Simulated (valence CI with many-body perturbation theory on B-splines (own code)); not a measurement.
Results of a calculation; reference values are marked as such.
**Basis-set convergence for Rg³⁹⁺**

Level of theory: configuration interaction combined with many-body perturbation theory (CI+MBPT): four valence electrons over a frozen Dirac-Fock core [Xe] 4f14, radial functions for each j: 7 s, 7 p, 8 d, 6 f, 4 g, 1 h, with the one-electron correlation potential Σ1 (screened to all orders), the two-electron term Σ2, the three-electron term Σ3, Breit, model QED; selected single and double excitations, second order for the rest, scaled by the run's own slope (own B-spline code, finite nucleus).

The last digits are not significant, and no measured levels were compared; by estimate large intervals hold to a few tenths of a per cent, small ones and those within an open d or f shell to about a per cent. Only levels of the ground parity were solved; by the run's estimate the other parity begins above the list, which can be wrong where configurations are misplaced. The start configuration was taken from a lighter ion of the sequence.

The reference run has the lowest level (5d3/2^4) J=0 and an ionisation energy of 1431.23 eV. Its largest variational space holds 17865 state functions.

Levels are named by their leading jj configuration (3d3/2^4 stands for four electrons in 3d with j = 3/2), which in mixed levels can hold well under half, so a name can repeat and another be missing. Letters in brackets count levels of one name in rising energy.

Changed runs:
A. basis 6 s, 6 p, 5 d, 5 f, 1 g
B. basis 5 s, 5 p, 4 d, 4 f

Excitation energies of the reference run in cm⁻¹, and shifts in cm⁻¹:

| Level | Reference | A | B |
| --- | --- | --- | --- |
| (5d3/2^3 5d5/2) J=1 | 281075 | -268 | -572 |
| (5d3/2^3 5d5/2) J=4 | 314961 | -53 | +418 |
| (5d3/2^3 5d5/2) J=2 | 322214 | -119 | +584 |
| (5d3/2^3 5d5/2) J=3 | 329772 | -89 | +725 |
| (5d3/2^2 5d5/2^2) J=2 [a] | 584161 | -354 | -383 |
| (5d3/2^2 5d5/2^2) J=0 [a] | 585647 | -318 | -709 |
| (5d3/2^2 5d5/2^2) J=4 [a] | 595639 | -287 | -191 |
| (5d3/2^2 5d5/2^2) J=3 [a] | 598284 | -336 | -144 |
| (5d3/2^2 5d5/2^2) J=5 | 610346 | -199 | +371 |
| (5d3/2^2 5d5/2^2) J=6 | 620585 | -107 | +721 |
| (5d3/2^2 5d5/2^2) J=1 | 621291 | -206 | +576 |
| (5d3/2^2 5d5/2^2) J=3 [b] | 628295 | -144 | +877 |
| Ionisation energy (eV) | 1431.23 | -0.07 | -0.16 |

Timing: 3 timed runs behind this needed 79 s to 2 min of wall time each, on one thread of Arm Neoverse N1. The hosts were shared, so the times are rough.
